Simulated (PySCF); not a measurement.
Two species compared at the same levels of theory.

First species: CH₁₂O₂Si₄.
Atom-mapped SMILES: `[CH3:1][O:2][Si@:3]([OH:4])([SiH3:5])[SiH2:6][SiH3:7]` (hydrogens: H8, H9, H10 on C1; H11 on O4; H12, H13, H14 on Si5; H15, H16 on Si6; H17, H18, H19 on Si7)

Second species: cycloheptanemethylamine, C₈H₁₇N.
SMILES: `NCC1CCCCCC1`

Levels: PBE0/pcSseg-1 for HOMO energy, LUMO energy and HOMO–LUMO gap. Geometries: GFN2-xTB. All species are isolated and taken at one optimised geometry, non-relativistic unless stated. Electronic properties by PySCF.

Dipoles, sizes and rotational constants follow the conformer. The torsions of the flexible species, by atom-mapped SMILES:
- `[CH3:1][O:2][Si@:3]([OH:4])([SiH3:5])[SiH2:6][SiH3:7]`: C1–O2–Si3–O4 62°, O2–Si3–Si6–Si7 -29°, H–O4–Si3–O2 56°

The conformers of `NCC1CCCCCC1` aren't listed.

Values for the first species:

- HOMO energy: -7.55 eV
- LUMO energy: -0.96 eV
- HOMO–LUMO gap: 6.59 eV

(1) Estimate the same properties for the second species, and the change in each.

Answers

(1) 
```tsv
property	first	second	second less first
HOMO energy	-7.55 eV	-6.64 eV	+0.91 eV
LUMO energy	-0.96 eV	1.50 eV	+2.46 eV
HOMO–LUMO gap	6.59 eV	8.14 eV	+1.55 eV
```

Run times: of two timed runs behind this (PBE0/pcSseg-1 NMR shielding; inputs of 19 to 26 atoms), the shorter took 29 s of wall time and the longer 48 s, on one thread of Intel Xeon 6975P-C (where recorded). Some hosts were shared with other jobs, which can slow a run.
